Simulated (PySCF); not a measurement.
CHAlClNO₂, singlet, at a GFN2-xTB geometry (such geometries of metal compounds can be far from the true shape).

Here is a job for PySCF.
```python
from pyscf import gto, scf, dft, solvent

mol = gto.Mole()
mol.atom = '''
    Al   -0.09409286    0.34055471   -0.63625880
    Cl    1.80368623    0.05666303   -1.25189689
    N    -0.56981426   -0.29855112    0.96867905
    C    -0.83228721   -0.74346113    2.04267380
    O    -1.09554809   -1.17158035    3.08287231
    O    -1.21235056    1.12493823   -1.53382987
    H    -1.99384651    1.53327881   -1.87552416
'''
mol.basis = '6-31g'
mol.verbose = 4
mol.build()

mf = dft.RKS(mol)
mf.xc = 'b3lyp'
mf.kernel()
```

Problem. What does this run give for the dipole moment, HOMO-LUMO gap, number of basis functions, total energy, HOMO energy, Mulliken (on the basis functions themselves) charges in atom order?

Solution. 
The dipole moment comes out as 3.06 D and the HOMO-LUMO gap comes out as 7.15 eV. The number of basis functions comes out as 64. The total energy is -946.577393 Ha and the HOMO energy is -8.20 eV. The Mulliken (on the basis functions themselves) charges in atom order comes out as Al1 1.28, Cl2 -0.27, N3 -0.55, C4 0.32, O5 -0.30, O6 -0.91, H7 0.42.
